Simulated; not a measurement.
Program: an electronic-structure code. Geometries: PBE0-D4/def2-TZVP. ΔE: electronic, gas phase. CBS: MP2 limit from def2 TZ/QZ plus the TZ coupled-cluster correction, frozen cores. This one scheme is used for every species. DFT in def2-TZVPP. HSE06 is defined as in plane-wave codes. For Ge outer-core shells are correlated without core-valence functions, which leaves a few kJ/mol of doubt a bond. Scalar relativity is left out up to krypton. One conformer a species, not always the lowest.

Consider the germylene formation by 1,1-elimination: `[CH3][GeH]([OH])[Cl]` → `CCl` + `[OH][GeH]`.

Task: Is it downhill or uphill in electronic energy at CCSD(T)/CBS, and by how much? (An estimate is asked.)

Result: Computed: Uphill: ΔE = +60.9 kcal/mol.

Task: What do these levels give: BLYP-D4, HSE06-D4, BLYP, r2SCANh, BHLYP, RPA@PBE/def2-TZVPP, CCSD/def2-SVP, CCSD(T)/def2-SVP, HF/def2-TZVPP, CCSD(T)/def2-TZVPP, HF/def2-QZVPP, MP2/CBS(def2)? (An estimate is asked.)

Result: Computed: BLYP-D4 51.1, HSE06-D4 62.0, BLYP 46.9, r2SCANh 63.6, BHLYP 58.6, RPA@PBE/def2-TZVPP 57.5, CCSD/def2-SVP 59.8, CCSD(T)/def2-SVP 59.6, HF/def2-TZVPP 59.5, CCSD(T)/def2-TZVPP 63.0, HF/def2-QZVPP 58.9, MP2/CBS(def2) 65.3 kcal/mol.

Task: What do rigid-rotor, harmonic-oscillator terms from PBE0-D4/def2-TZVP frequencies (298.15 K, 1 bar) make of the CCSD(T)/CBS value? (An estimate is asked.)

Result: the program gave: ΔZPE = -1.2 kcal/mol, ΔH = +59.9 kcal/mol, ΔS = 144 J/(mol·K), ΔG = +49.7 kcal/mol.

Largest T1 diagnostic among the species: 0.016.

From BLYP to BHLYP (50 % exact exchange), in def2-TZVPP and without D4, ΔE moves by +11.7 kcal/mol. At CCSD(T), def2-SVP lies −1.3 kcal/mol from the extrapolated value and def2-TZVPP +2.1 kcal/mol. In def2-TZVPP, CCSD(T) changes the Hartree–Fock value by +3.5 kcal/mol (the triples alone add +0.3 kcal/mol) and MP2 changes it by +7.9 kcal/mol.

Wall-clock times of runs on species here (4 to 9 atoms): CCSD(T)/def2-SVP single point (3 runs), 0.45 to 4.6 s each on 2 to 4 threads; HSE06-D4/def2-TZVPP single point, 1.6 s on 2 threads; PBE0-D4/def2-TZVP relaxation (3 runs), 6.5 to 22 s each on 2 to 4 threads; MP2/def2-QZVPP single point, 18 s on 4 threads. They ran on AMD EPYC 7R13 or Arm Neoverse V2 (where recorded). Some hosts were shared, and the program was a development build.
